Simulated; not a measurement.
Results of a calculation; reference values are marked as such.
Ts XXXVII, 81 electrons, occupied as [Xe] 4f14 5d(3/2: 3, 5/2: 6) 5f(5/2: 4, 7/2: 0) (not the ground configuration).

Level of theory: Dirac Kohn-Sham, relativistic LDA (MacDonald-Vosko exchange, VWN5 correlation), spin-unpolarised, spherical densities, finite nucleus; Fermi nuclear charge, rms radius 6.13 fm (estimated from 0.836 A^(1/3) + 0.57 fm) (a radial shooting solver on a logarithmic mesh with Libxc functionals).

Energy parts (eV):
part                       energy
total                 -1434497.79
kinetic                2155629.88
electron-nucleus      -3984616.07
Hartree                 408396.53
exchange-correlation    -13908.12

Orbitals (lengths in bohr, moments of r in powers of bohr; <r^-3> diverges for s and p1/2; r(90%) holds 90 % of the orbital's charge):
orbital  occ.  eigenvalue (eV)  <r^-3>       <r>  <1/r>  r(90%)  small-component weight
1s1/2       2        -215252.6       -  0.009054  207.8  0.0174                2.29e-01
2s1/2       2        -45630.76       -   0.03706  56.66  0.0604                5.72e-02
2p1/2       2        -44688.63       -   0.02827  58.09  0.0503                5.82e-02
2p3/2       4        -30963.93   86880   0.04253  30.20  0.0694                4.24e-02
3s1/2       2        -13184.09       -   0.09889  19.58   0.148                2.02e-02
3p1/2       2        -12689.62       -   0.09081  19.82   0.140                2.04e-02
3p3/2       4        -9332.950   24210    0.1161  12.40   0.175                1.57e-02
3d3/2       4        -8529.895    4415   0.09864  12.31   0.154                1.56e-02
3d5/2       6        -7986.199    2823    0.1053  11.31   0.162                1.47e-02
4s1/2       2        -4616.681       -    0.2115  8.305   0.304                8.05e-03
4p1/2       2        -4365.562       -    0.2062  8.292   0.300                8.02e-03
4p3/2       4        -3382.989    7347    0.2513  5.769   0.362                6.19e-03
4d3/2       4        -2986.983    1328    0.2415  5.614   0.356                5.97e-03
4d5/2       6        -2834.354   816.4    0.2530  5.255   0.372                5.61e-03
4f5/2       6        -2316.729   227.6    0.2308  5.061   0.349                5.27e-03
4f7/2       8        -2270.397   204.3    0.2361  4.929   0.356                5.12e-03
5s1/2       2        -1992.133       -    0.4062  3.956   0.570                3.31e-03
5p1/2       2        -1873.686       -    0.4086  3.886   0.577                3.23e-03
5p3/2       4        -1556.711    2441    0.4825  2.942   0.677                2.56e-03
5d3/2       3        -1377.908   423.6    0.4933  2.794   0.701                2.37e-03
5d5/2       6        -1329.921   260.3    0.5114  2.658   0.725                2.25e-03
5f5/2       4        -1108.721   65.99    0.5275  2.447   0.763                1.96e-03
5f7/2       0        -1095.422   59.31    0.5354  2.401   0.773                1.92e-03

The highest occupied level is 5f5/2 at -1108.7 eV. Summed over all electrons, <r^2> = 7.960 bohr^2, which gives a Langevin (diamagnetic) susceptibility term of -6.3 x 10^-6 cm^3/mol. The density falls to 0.001 e/bohr^3 at r = 1.31 bohr.

Time and hardware: the run behind this took 0.2 s (wall time) on one thread (processor not recorded).
